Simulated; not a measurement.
The astatine ion At32+, configuration [Kr] 4d10 4f7. Method: scalar-relativistic Kohn-Sham, exchange-only LDA, spin-polarised, spherical densities, point nucleus; open shells are filled with parallel spins first (spin-orbit coupling, left out, can overturn this in heavy ions); computed with a radial shooting solver on a logarithmic mesh with Libxc functionals.

Radial electron density D(r) = 4 pi r^2 rho(r):

r (bohr),D(r) (e/bohr),spin D(r)
0.0008493,11.77,-0.000260
0.0009653,14.10,-0.000311
0.001088,16.66,-0.000366
0.001227,19.63,-0.000430
0.001384,23.06,-0.000503
0.00156,26.99,-0.000586
0.001759,31.48,-0.000679
0.001999,36.91,-0.000791
0.002254,42.62,-0.000908
0.002541,48.95,-0.00104
0.002865,55.86,-0.00117
0.00323,63.30,-0.00132
0.003642,71.16,-0.00147
0.00414,79.84,-0.00163
0.004668,88.01,-0.00178
0.005263,95.94,-0.00193
0.005934,103.3,-0.00208
0.00669,109.7,-0.00222
0.007543,114.8,-0.00237
0.008505,118.2,-0.00254
0.009666,119.8,-0.00278
0.0109,119.3,-0.00309
0.01229,117.1,-0.00356
0.01385,113.7,-0.00425
0.01562,109.9,-0.00525
0.01761,106.9,-0.00662
0.02002,105.9,-0.00854
0.02257,108.2,-0.0107
0.02545,114.4,-0.0131
0.02869,124.1,-0.0153
0.03235,136.2,-0.0166
0.03648,148.5,-0.0162
0.04146,158.7,-0.0118
0.04674,162.8,-0.00147
0.0527,160.2,0.0198
0.05942,151.8,0.0607
0.067,140.7,0.137
0.07554,131.4,0.279
0.08585,128.3,0.558
0.0968,133.2,1.02
0.1091,142.8,1.79
0.1231,150.8,2.98
0.1387,150.3,4.74
0.1564,138.1,7.14
0.1764,117.1,10.2
0.2005,94.06,13.8
0.226,80.85,17.3
0.2548,79.19,20.2
0.2873,85.01,21.8
0.324,89.75,21.7
0.3653,86.10,19.7
0.4151,71.16,15.9
0.4681,51.04,11.7
0.5278,31.26,7.61
0.595,16.19,4.34
0.6709,7.015,2.12
0.7564,2.507,0.874
0.8597,0.6645,0.273
0.9694,0.1511,0.0727
1.093,0.02674,0.0150
1.232,0.003582,0.00231

D(r) has 4 maxima, at r = 0.00990, 0.0475, 0.130, 0.329 bohr, and minima at 0.0195, 0.0845, 0.245 bohr, inside which lie 1.86, 11.02, 30.09 electrons.

The calculation behind this took 0.23 s of wall time on one thread (processor not recorded).
